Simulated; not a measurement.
Species: the thorium ion Th57+. Configuration: [Ar] 3d10 4s2 4p3.

Method: scalar-relativistic Kohn-Sham, r2SCAN, spin-polarised, spherical densities, finite nucleus; open shells are filled with parallel spins first (spin-orbit coupling, left out, can overturn this in heavy ions); meta-GGA in the generalised Kohn-Sham scheme; Fermi nuclear charge, rms radius 5.7848 fm; computed with a radial shooting solver on a logarithmic mesh with Libxc functionals.

Energy parts (hartree):
| part | energy |
|---|---|
| total | -23821.9296 |
| kinetic | 28138.2174 |
| electron-nucleus | -55722.5053 |
| Hartree | 4086.2770 |
| exchange-correlation | -323.9186 |

Orbitals (lengths in bohr, moments of r in powers of bohr):
orbital,occ.,eigenvalue (hartree),<r^4>,<r>
1s up,1,-4165.184,2.203e-07,0.01410
1s down,1,-4164.934,2.203e-07,0.01410
2s up,1,-871.0514,0.00003024,0.05913
2s down,1,-870.9914,0.00003023,0.05913
2p up,3,-749.0027,0.00002686,0.05475
2p down,3,-748.8491,0.00002686,0.05475
3s up,1,-303.0771,0.0009957,0.1502
3s down,1,-302.9443,0.0009937,0.1503
3p up,3,-268.5028,0.001138,0.1531
3p down,3,-268.3350,0.001134,0.1530
3d up,5,-238.6028,0.0008445,0.1385
3d down,5,-238.4252,0.0008411,0.1384
4s up,1,-147.2119,0.01385,0.2984
4s down,1,-146.1894,0.01386,0.2983
4p up,3,-134.2098,0.01654,0.3100
4p down,0,-133.1915,0.01654,0.3099
4d up,0,-122.1931,0.01648,0.3056
4d down,0,-121.2555,0.01636,0.3049
5s up,0,-85.83113,0.1039,0.4984
5s down,0,-84.57810,0.1009,0.4932

The highest occupied level is 4p up at -3652.0 eV. The density falls to 0.001 e/bohr^3 at r = 0.79 bohr. Summed over all electrons, <r^2> = 0.9945 bohr^2, which gives a Langevin (diamagnetic) susceptibility term of -0.788 x 10^-6 cm^3/mol.

Time and hardware: the run behind this took 0.11 s on one thread (processor not recorded).
